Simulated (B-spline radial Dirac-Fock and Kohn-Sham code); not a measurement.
Level of theory: ΔSCF Dirac-Fock with Breit, self-energy and vacuum polarisation, finite nucleus, configuration average; a B-spline atomic structure program. Correlation energy is missing from these numbers.

**Question.** An atom or ion in its tabulated ground configuration has these computed binding energies (the last is its least bound level). Which is it?

| level | binding energy (eV) |
| --- | --- |
| 1s | 135191.0 |
| 2p1/2 | 25364.3 |
| 3d3/2 | 4744.2 |
| 4s | 2076.5 |
| 4p1/2 | 1885.4 |
| 6s | 266.0 |
| 6p | 222.5 |

**Answer.** Cf¹³⁺: Z = 98 with 85 electrons, [Xe] 4f14 5d10 5f3 6s2 6p2. The hydrogen-like estimate √(E/Ry) = 99.7 for the K level lies 1.7 above Z (screening lowers it, relativity raises it); the outermost level, at 222.5 eV, fixes the charge.

**Question.** Identify the element and charge state from the binding energies below (tabulated ground configuration; the least bound level is included).

```csv
level,binding energy (eV)
1s,104176.0
2s,19503.6
2p1/2,18749.4
3s,5090.6
4f5/2,543.0
5p3/2,395.3
5d,301.8
```

**Answer.** Ra¹⁴⁺: Z = 88 with 74 electrons, [Xe] 4f14 5d6. The hydrogen-like estimate √(E/Ry) = 87.5 for the K level lies 0.5 below Z (screening lowers it, relativity raises it); the outermost level, at 301.8 eV, fixes the charge.

**Question.** An atom or ion in its tabulated ground configuration has these computed binding energies (the last is its least bound level). Which is it?

```tsv
level	binding energy (eV)
K	38343.4
L1	7974.8
L2	7637.4
M1	3065.8
M2,3	2885.7
```

**Answer.** Cs³⁹⁺: Z = 55 with 16 electrons, [Ne] 3s2 3p4. The hydrogen-like estimate √(E/Ry) = 53.1 for the K level lies 1.9 below Z (screening lowers it, relativity raises it); the outermost level, at 2885.7 eV, fixes the charge.

**Question.** Identify the element and charge state from the binding energies below (tabulated ground configuration; the least bound level is included).

```csv
level,binding energy (eV)
K,91174.9
L2,18308.1
L3,16130.6
M1,6765.8
M3,5966.8
M4,5524.1
M5,5414.4
```

**Answer.** Pb⁵⁴⁺: Z = 82 with 28 electrons, [Ar] 3d10. The hydrogen-like estimate √(E/Ry) = 81.9 for the K level lies 0.1 below Z (screening lowers it, relativity raises it); the outermost level, at 5414.4 eV, fixes the charge.
